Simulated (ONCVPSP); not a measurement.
## Pseudopotentials across the periodic table

Generated with ld1.x 7.5 (TM, RRKJ, ultrasoft, PAW), atompaw 4.2 or ONCVPSP 4.0.1. The cutoff is in Ry: for ld1.x and atompaw files where the sum of valence levels is converged to 10 mRy in a Bessel basis, for ONCV files where the hardest occupied wave has 1 mHa per electron of residual kinetic energy. The error is the largest all-electron minus pseudo excitation energy over each file’s own test configurations (ionisations up to +4, promotions, holes and added fractions of an electron), all of which were solved. The labels leave out finer settings (local radius, basis sizes, second energies), which also bear on the numbers. Spin-polarised tests are not counted. The rows are a selection from randomly drawn settings: files with unsolved tests, undetermined cutoffs or missed reference levels are left out.

A true bound ghost makes a file unfit for plane-wave use even where its test errors are small: the radial tests pick states by their node count and pass the ghost by.

| element | potential | cutoff (Ry) | largest error (meV) | bound ghosts |
| --- | --- | --- | --- | --- |
| Co | ONCV, revPBE, scalar-relativistic, rc 1.00/1.00/1.50 (spd), local smoothed, core correction no, reference 3s2 3p6 3d7 4s2, qcut 12.2/12.4/9.8, projectors 2/2/1 | 110 | -14 | none |
| Se | ONCV, revPBE, scalar-relativistic, rc 1.60/1.40/0.70 (spd), local smoothed, core correction yes, reference 3d10 4s1.5 4p4.5, qcut 4.7/5.8/19.2, projectors 2/2/2 | 338 | -667 | s |
| Ba | ONCV, Wu-Cohen, scalar-relativistic, rc 2.70/2.65/2.10 (spd), local smoothed, core correction yes, reference 5s2 5p6 6s2, qcut 5/5.3/4.2, projectors 2/2/1 | 19 | -3.9 | none |
| W | ONCV, PBE, scalar-relativistic, rc 1.90/1.30/2.45/0.60 (spdf), local smoothed, core correction yes, reference 4f14 5s2 5p6 5d4 6s1.5, qcut 5.3/5.4/7.1/27.2, projectors 2/2/2/1 | 648 | -13 | s, p, d |
| Pb | ONCV, PBE, scalar-relativistic, rc 1.55/1.65/1.70 (spd), local smoothed, core correction yes, reference 5s2 5p6 5d10 6s1 6p3, qcut 7.8/8.8/7.5, projectors 3/2/2 | 47 | -688 | none |
| Bi | ONCV, PBE, scalar-relativistic, rc 1.25/1.45/1.80 (spd), local smoothed, core correction yes, reference 5s2 5p6 5d10 6s1 6p4, qcut 8.2/7.6/7.9, projectors 3/2/1 | 58 | -9.7 | none |
| Pu | ONCV, LDA (Perdew-Wang 92), scalar-relativistic, rc 2.65/1.65/3.85/1.45 (spdf), local smoothed, core correction yes, reference 5f5 6s2 6p6 6d1 7s2, qcut 3.4/3.9/3.7/11.2, projectors 2/2/1/1 | 100 | -100 | s |
| Cm | ONCV, LDA (Perdew-Wang 92), scalar-relativistic, rc 2.50/2.85/2.45/1.10 (spdf), local smoothed, core correction no, reference 5f7 6s2 6p6 6d1 7s1, qcut 5.3/4.1/3.8/11, projectors 3/2/2/2 | 176 | +60 | s, p |

(1) Fill in the row for Os: ONCV, PBEsol, fully relativistic, rc 2.40/2.50/1.50 (spd), local smoothed, core correction yes, reference 5d6 6s2, qcut 2.2/3.6/5.6, projectors 2/2/2.

(2) Fill in the row for Br: ONCV, PBEsol, scalar-relativistic, rc 1.35/1.35 (sp), local p, core correction yes, reference 4s1.5 4p5.5, qcut 4/5.5, projectors 2/0.

Answers

(1) cutoff 34 Ry, largest error -82 meV, bound ghosts: s, p3/2, p1/2.

(2) cutoff 111 Ry, largest error -4.2 meV, bound ghosts: none.

Run times: 10 timed runs behind this needed 2.5 to 8.7 s of wall time each (median 6 s), on one thread (processor not recorded).
